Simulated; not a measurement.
Results of a calculation; reference values are marked as such.
Ionisation ladder of terbium, from Tb XXXI to Tb XXXVI. Each ion is in the ground configuration listed by NIST, and IE = E(next ion) - E(this ion). Level of theory: scalar-relativistic Kohn-Sham, r2SCAN, spin-unpolarised, spherical densities, finite nucleus; meta-GGA in the generalised Kohn-Sham scheme; Fermi nuclear charge, rms radius 5.06 fm (a radial shooting solver on a logarithmic mesh with Libxc functionals).

species,configuration,E (hartree),"IE, Delta-SCF (eV)",-e(HOMO) (eV),HOMO,<r> HOMO (bohr),"IE, NIST (eV)",kind,error (eV)
Tb XXXI,[Ar] 3d10 4s2 4p5,-11244.7244,1228.1,1206.1,4p,0.503,1208,theory,+20.1
Tb XXXII,[Ar] 3d10 4s2 4p4,-11199.5925,1273.2,1251.2,4p,0.499,1256,theory,+17.2
Tb XXXIII,[Ar] 3d10 4s2 4p3,-11152.8016,1318.5,1296.4,4p,0.496,1301,theory,+17.5
Tb XXXIV,[Ar] 3d10 4s2 4p2,-11104.3479,1363.8,1341.7,4p,0.492,1393,theory,-29.2
Tb XXXV,[Ar] 3d10 4s2 4p1,-11054.2305,1408.9,1386.9,4p,0.489,1443,theory,-34.1
Tb XXXVI,[Ar] 3d10 4s2,-11002.4554,1567.1,1545.3,4s,0.476,1559,theory,+8.1

Reference values: NIST Atomic Spectra Database (exp. = measured, semi-emp. = semi-empirical, theory = theoretical value adopted there). The ionisation energy per charge of the ion left behind rises most, in proportion, at Tb XXXVI ([Ar] 3d10 4s2), from 40.254 to 43.530 eV. Spin polarisation and multiplet splitting are left out, so open shells lie too high by an amount that depends on their filling. Spin-orbit splitting is averaged out at the scalar-relativistic level.

Beside tabulated values, note that spin-unpolarised runs miss the spin-polarisation part of the exchange energy of open shells.

Cost: 7 timed runs behind this needed 0.07 to 3.5 s of wall time each (median 0.08 s), on one thread (processor not recorded).
